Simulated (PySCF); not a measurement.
Cost against size for one kind of job: GIAO PBE0/pcSseg-1 NMR shielding, non-relativistic, gas phase (PySCF); work: shieldings, ring-centre shieldings, charges and field gradients. Hardware: one thread of an Arm Neoverse N1, shared host. The host was shared with other jobs, so the times are rough.

```csv
species (SMILES),atoms,electrons,basis functions,SCF cycles,wall time
C1C[CH2][AlH][CH2]1,14,46,137,11,19 s
COc1nsc(F)n1,11,68,158,15,30 s
C[BH2-]c1ccco1,15,52,159,14,28 s
[SiH3][Si]1([SiH3])[SiH2]CS1,16,88,187,12,?
Cc1csc2c(F)csc12,15,88,209,14,63 s
C#Cc1cccc(C=C)c1,18,68,210,14,61 s
[BH2][GeH2][c]1cc(C)cs1,17,92,212,12,89 s
C[S][Ge@@H]1[CH2]C=C[C@@H]1C#N,18,100,229,13,98 s
[CH2+]c1cccc(N(C)C)c1,22,72,230,15,1.9 min
B[C@H]1CC[CH2][GeH2][CH2]C1,23,88,235,11,1.7 min
C[C@H]1CC(=O)c2ccccc21,21,78,237,15,83 s
```

Task: Estimate the withheld figures.

Result: `[SiH3][Si]1([SiH3])[SiH2]CS1`: 53 s.
